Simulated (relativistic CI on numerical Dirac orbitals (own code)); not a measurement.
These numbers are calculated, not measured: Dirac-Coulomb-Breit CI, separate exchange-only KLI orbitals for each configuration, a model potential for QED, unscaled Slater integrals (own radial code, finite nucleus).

Configuration list (outside the closed core 1s2): 2s²2p⁵, 2s2p⁶, 2s²2p⁴3s, 2s²2p⁴3p, 2s²2p⁴3d, 2p⁶3s, 2p⁶3p, 2p⁶3d, 2s2p⁵3s, 2s2p⁵3p, 2s2p⁵3d, 2s²2p⁴4s, 2s²2p⁴4p, 2s²2p⁴4d, 2s²2p⁴4f, 2s²2p³3s², 2s²2p³3s3p, 2s²2p⁴5s, 2s²2p³3s3d, 2s²2p⁴5p, 2s²2p³3p², 2s²2p⁴5d, 2s²2p⁴5f, 2s²2p⁴5g, 2s²2p³3p3d, 2s2p⁵4s, 2s2p⁴3s², 2s²2p³3d², 2s2p⁵4p, 2s2p⁵4d, 2s2p⁵4f, 2s2p⁴3s3p, 2s2p⁴3s3d, 2s2p⁴3p², 2s2p⁴3p3d, 2s2p⁵5s. Levels of other configurations are missing.

At this charge energies of transitions that change n are usually good to better than 1 %, and those within a shell (Δn = 0) to a few per cent.

Outline of the computed level scheme of Fm XCII. Lowest level of each configuration: 2s²2p⁵ ²P°3/2 at 0.0 eV; 2s2p⁶ ²S1/2 at 6760.6 eV; 2s²2p⁴3s ⁴P5/2 at 15233.9 eV; 2s²2p⁴3p ²D°5/2 at 15461.0 eV; 2s²2p⁴3d ²F7/2 at 17380.7 eV; 2s2p⁵3s ⁴P°5/2 at 21915.9 eV; 2s2p⁵3p ²D5/2 at 22147.7 eV; 2s²2p⁴4s ⁴P5/2 at 22412.7 eV; 2s²2p⁴4p ²D°5/2 at 22504.3 eV.

Some strong electric-dipole decays among the lowest 45 levels: 2s²2p⁴3d ²P3/2 → 2s²2p⁵ ²P°3/2 (7.0e+15 s⁻¹); 2s²2p⁴3d ²D5/2 → 2s²2p⁵ ²P°3/2 (6.2e+15 s⁻¹); 2s²2p⁴3d ²D5/2 → 2s²2p⁵ ²P°3/2 (3.3e+15 s⁻¹); 2s²2p⁴3d ²P1/2 → 2s²2p⁵ ²P°3/2 (2.6e+15 s⁻¹); 2s2p⁵3p ²P1/2 → 2s²2p⁵ ²P°3/2 (2.1e+15 s⁻¹); 2s2p⁵3p ²D5/2 → 2s²2p⁵ ²P°3/2 (2.0e+15 s⁻¹); 2s²2p⁴3d ⁴P1/2 → 2s²2p⁵ ²P°3/2 (1.5e+15 s⁻¹); 2s2p⁵3p ²D3/2 → 2s²2p⁵ ²P°3/2 (1.3e+15 s⁻¹).

LS names give the leading component of a level, which can be under half, so a name can repeat, a term be missing and a line seem to break the LS rules.

Run time: the run behind this needed 3.2 s (wall time) on one thread (processor not recorded).
